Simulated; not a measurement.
`[OH][Sn]([OH])([OH])[Cl]`. Total charge 0; spin multiplicity 1. Sn: def2 effective core potential.

Cartesian coordinates in Å:
```
O 1.7069 0.3468 -0.5742
Sn -0.0356 -0.2321 0.0518
O -0.8697 1.2366 1.0038
O -1.2471 -0.6745 -1.3881
Cl 0.2954 -2.1044 1.3543
H 2.3858 -0.3231 -0.4520
H -0.2330 1.8296 1.4129
H -2.0026 -0.0789 -1.4086
```

(1) What are the harmonic wavenumbers in cm⁻¹ at PBE0-D4/def2-TZVP (finite differences of forces, unscaled)? (Estimate.)

(2) Is this a minimum?

(3) Give the ideal-gas thermochemistry at 298.15 K and 1 bar (rigid rotor, harmonic oscillator; point group C1, symmetry number 1).

(4) And at 400, 500, 600, 800 and 1000 K?

Results:

(1) The calculation gave: 82, 119, 150, 160, 168, 180, 187, 229, 385, 641, 657, 667, 868, 876, 893, 3872, 3880, 3882.

(2) Yes, all 18 modes are real.

(3) Zero-point energy 107.0 kJ/mol; H(298) − E = 132.5 kJ/mol; entropy 391.5 J/(mol·K), of which translation 175.3, rotation 117.1, vibration 99.1; G(298) − E = 15.8 kJ/mol. Modes under 100 cm⁻¹ are hindered rotations or soft bends, so the harmonic entropy is rough.

(4) 
| T (K) | H − E (kJ/mol) | S (J/mol/K) | G − E (kJ/mol) |
| --- | --- | --- | --- |
| 400 | 145.5 | 428.7 | -26.0 |
| 500 | 159.1 | 459.2 | -70.4 |
| 600 | 173.4 | 485.1 | -117.7 |
| 800 | 203.0 | 527.7 | -219.1 |
| 1000 | 233.7 | 561.9 | -328.2 |

Wall-clock times of runs on this molecule (8 atoms): PBE0-D4/def2-TZVP relaxation, 40 s; PBE0-D4/def2-TZVP vibrational analysis, 2.2 min. They ran on 4 threads of Arm Neoverse V2. The hosts were shared with other jobs. The program was a development build.
